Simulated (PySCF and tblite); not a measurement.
The numbers below are computed, except where a source is named.
C6H5FO, numbered as in [OH:1][c:2]1[cH:3][cH:4][cH:5][cH:6][c:7]1[F:8].

Level: PBE0-D3(BJ)/def2-TZVP//PBE0-D3(BJ)/def2-SVP, thermal terms from GFN2-xTB, symmetry numbers and mirror pairs counted. Conformers within 4 kcal/mol (GFN2-xTB free energy) were kept, 5 at most. (PySCF 2.14, tblite 0.8.)

An NOE distance is ⟨r⁻⁶⟩^(−1/6) over all pairs of like atoms and, for the average, over conformers.

Torsions listed: H1–O1–C2–C3.

| conformer | shape | weight % |
| --- | --- | --- |
| 1 | 180° | 98.6 |
| 2 | 0° | 1.4 |

**Question.** Which H–H contacts under 3.5 Å would NOEs report (pairs on one atom left out) at 298.15 K?

**Answer.** 
| pair | in 1 (Å) | in 2 (Å) | average (Å) |
| --- | --- | --- | --- |
| H4 ··· H5 | 2.49 | 2.50 | 2.49 |
| H3 ··· H4 | 2.50 | 2.48 | 2.50 |
| H5 ··· H6 | 2.52 | 2.52 | 2.52 |
| H1 ··· H3 | 3.54 | 2.30 | 3.45 |

Longer pairs under the limit may be missing.

**Question.** In a model where alignment follows shape alone (order matrix 0.002 × (3G/tr G − 1)/2, G the second moments of the atom positions; splitting J + 2D), what are the one-bond C–H dipolar couplings D?

**Answer.** H3 -6.3 Hz (-6.3 in conformer 1), H4 -11.9 Hz (-12.0 in conformer 1), H5 -16.6 Hz (-16.6 in conformer 1), H6 -6.1 Hz (-6.0 in conformer 1).

Cost: the run behind this (13 atoms in its input) took 60 s (wall time) on one thread of Arm Neoverse V2. The host was shared with other jobs, which can slow a run.
